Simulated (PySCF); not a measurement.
Isomers of CH9NOSi2, one conformer each; single-point electronic energies without zero-point terms and without any empirical dispersion term.

All values: PBE0/pcSseg-1 (PySCF, non-relativistic), each on one gas-phase PBE0-D3(BJ)/def2-SVP geometry that isn't relaxed in the solvent. The solvent is an IEF-PCM continuum (cavity from Bondi-type radii × 1.2). Only the electrostatic response of the medium enters.

```json
{"isomer": "`CN[SiH2]O[SiH3]`", "relative energy, gas (kcal/mol)": "0.0", "dipole (D)": "1.71"}
{"isomer": "`CN([SiH3])[SiH2]O`", "relative energy, gas (kcal/mol)": "12.0", "dipole (D)": "2.21"}
{"isomer": "`CO[SiH2]N[SiH3]`", "relative energy, gas (kcal/mol)": "14.6", "dipole (D)": "0.96"}
{"isomer": "`CO[Si@H](N)[SiH3]`", "relative energy, gas (kcal/mol)": "23.8", "dipole (D)": "2.46"}
```

**Question.** How do the relative energies look in cyclohexane (ε = 2.017)?

**Answer.** 
| isomer | relative energy, solvent (kcal/mol) | E(solvent) − E(gas) (kcal/mol) | dipole in solvent (D) |
| --- | --- | --- | --- |
| `CN[SiH2]O[SiH3]` | 0.0 | -1.0 | 1.87 |
| `CN([SiH3])[SiH2]O` | 11.3 | -1.8 | 2.43 |
| `CO[SiH2]N[SiH3]` | 14.2 | -1.4 | 1.05 |
| `CO[Si@H](N)[SiH3]` | 23.0 | -1.7 | 2.70 |

The order is unchanged. Conformers: `[CH3:1][NH:2][SiH2:3][O:4][SiH3:5]` with C1–N2–Si3–O4 -80°, N2–Si3–O4–Si5 47°; `[CH3:1][N:2]([SiH3:3])[SiH2:4][OH:5]` with C1–N2–Si4–O5 -93°, N2–Si4–O5–H 67°; `[CH3:1][O:2][SiH2:3][NH:4][SiH3:5]` with C1–O2–Si3–N4 179°, O2–Si3–N4–Si5 84°; `[CH3:1][O:2][Si@H:3]([NH2:4])[SiH3:5]` with C1–O2–Si3–N4 -61°, O2–Si3–N4–H 89° and -67°. The gains span 0.8 kcal/mol, the gas-phase energies 23.8 kcal/mol.

Time and hardware: 8 timed runs behind this (PBE0/pcSseg-1 NMR shielding; inputs of 14 atoms) took 9.6 to 17 s of wall time each (median 14 s), on one thread of Arm Neoverse V1 or Arm Neoverse V2. The hosts were shared, so the times are rough.
